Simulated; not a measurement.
`[OH][Al]([OH])[F]` + `FCCBS` → `[OH][Al]([F])[CH2]CF` + `OBS`  (redistribution)

Gas-phase electronic energies from the program, PBE0-D4/def2-TZVP geometries. CBS: MP2 limit from def2 TZ/QZ plus the TZ coupled-cluster correction, frozen cores. DFT in def2-TZVPP. One conformer a species, not always the lowest.

```
       level  ΔE (kJ/mol)
      B2PLYP         11.0
HF/CBS(def2)         15.8
```

Q: What does CCSD(T)/CBS give? (An estimate is asked.)

A: The calculation gave: +14.0 kJ/mol. The listed levels differ from it by -3.0, 1.8 kJ/mol.

Largest T1 diagnostic among the species: 0.013.

From PBE to PBE0 (25 % exact exchange), in def2-TZVPP and without D4, ΔE moves by +4.2 kJ/mol.

CCSD(T)/CBS has its own doubt, a few kJ/mol and more with outer-core shells, so smaller differences from it don't rank the levels.

Wall-clock times of runs on species here: CCSD(T)/def2-TZVPP single point (4 runs), 6 s to 5 min each. They ran on 2 to 4 threads of Arm Neoverse V1 (where recorded). Some shared hosts; development build.
